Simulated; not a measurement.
Program: an electronic-structure code. Geometries: PBE0-D4/def2-TZVP. ΔE: electronic, gas phase. CCSD(T)/CBS adds triple-zeta CCSD(T) − MP2 to the extrapolated MP2 energy (def2 sets, frozen cores). DFT in def2-TZVPP. B3LYP here is the variant with VWN-RPA as its local correlation; programs differ in this. Each species was taken in one conformer, which may not be the lowest.

Consider the redistribution: `C[SiH](Cl)N[SiH2]Cl` + `N[SiH2]F` → `C[SiH](F)Cl` + `N[SiH2]N[SiH2]Cl`.

```csv
level,ΔE (eV)
r2SCAN-D4,0.07
B3LYP-D4,0.10
ωB97X-V,0.09
PBE,0.05
```

Question: What does CCSD(T)/CBS give? (Estimate.)

Answer: The calculation gave: +0.09 eV. The listed levels differ from it by -0.02, 0.01, 0.00, -0.04 eV.

Largest T1 diagnostic among the species: 0.011.

In def2-TZVPP, CCSD(T) changes the Hartree–Fock value by +0.04 eV (the triples alone add +0.01 eV) and MP2 changes it by +0.06 eV. The D4 term adds +0.05 eV with B3LYP and +0.03 eV with PBE0; it sums over pairs of atoms, weighted by their polarisabilities, and B3LYP, whose exchange is more repulsive, gets the larger term.

CCSD(T)/CBS has its own doubt, a few kJ/mol and more with outer-core shells, so smaller differences from it don't rank the levels.

Wall times of runs on species here: PBE0-D4/def2-TZVP vibrational analysis (2 runs), 43 s to 1.7 min each. They ran on 2 threads (processor not recorded). Development build of the program.
